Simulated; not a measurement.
`[AlH2][CH2][SiH2][SiH3]`. The species carries charge 0 and has multiplicity 1.

Cartesian coordinates in Å:
```
Al 1.6251 -0.4336 0.5569
C 0.9483 1.0118 -0.6132
Si -0.8722 1.1404 -0.2532
Si -1.3872 -1.1233 0.0752
H 2.5165 -1.6026 -0.0458
H 1.5193 -0.2072 2.1277
H 1.1080 0.7435 -1.6623
H 1.4539 1.9640 -0.4246
H -1.7352 1.7505 -1.3038
H -1.1278 1.8491 1.0302
H -1.6513 -1.8943 -1.1681
H -0.0435 -1.6772 0.5519
H -2.3539 -1.5211 1.1292
```

(1) List the harmonic frequencies (cm⁻¹, unscaled) at PBE0-D4/def2-TZVP. (An estimate is asked.)

(2) Is this a minimum?

(3) Give the ideal-gas thermochemistry at 298.15 K and 1 bar (rigid rotor, harmonic oscillator; point group C1, symmetry number 1).

(4) And at 400, 500, 600, 800 and 1000 K?

(5) Rotational constants (cm⁻¹)?

Results:

(1) The program gave: 84, 92, 163, 219, 340, 392, 414, 430, 490, 532, 585, 599, 649, 715, 738, 752, 796, 890, 911, 929, 939, 962, 1007, 1377, 1903, 1910, 2010, 2197, 2216, 2225, 2243, 3058, 3120.

(2) Yes, all 33 modes are real.

(3) Zero-point energy 214.6 kJ/mol; H(298) − E = 239.0 kJ/mol; entropy 366.2 J/(mol·K), of which translation 166.8, rotation 114.8, vibration 84.6; G(298) − E = 129.8 kJ/mol. Modes under 100 cm⁻¹ are hindered rotations or soft bends, so the harmonic entropy is rough.

(4) 
| T (K) | H − E (kJ/mol) | S (J/mol/K) | G − E (kJ/mol) |
| --- | --- | --- | --- |
| 400 | 254.5 | 410.8 | 90.2 |
| 500 | 272.3 | 450.3 | 47.2 |
| 600 | 292.0 | 486.2 | 0.3 |
| 800 | 335.9 | 549.1 | -103.4 |
| 1000 | 384.1 | 602.9 | -218.8 |

(5) 0.1237, 0.08375, 0.05527.

Wall-clock times of runs on this molecule (13 atoms): PBE0-D4/def2-TZVP relaxation, 45 s; PBE0-D4/def2-TZVP vibrational analysis, 3.1 min. They ran on 4 threads of Arm Neoverse V1. The hosts were shared with other jobs. The program was a development build.
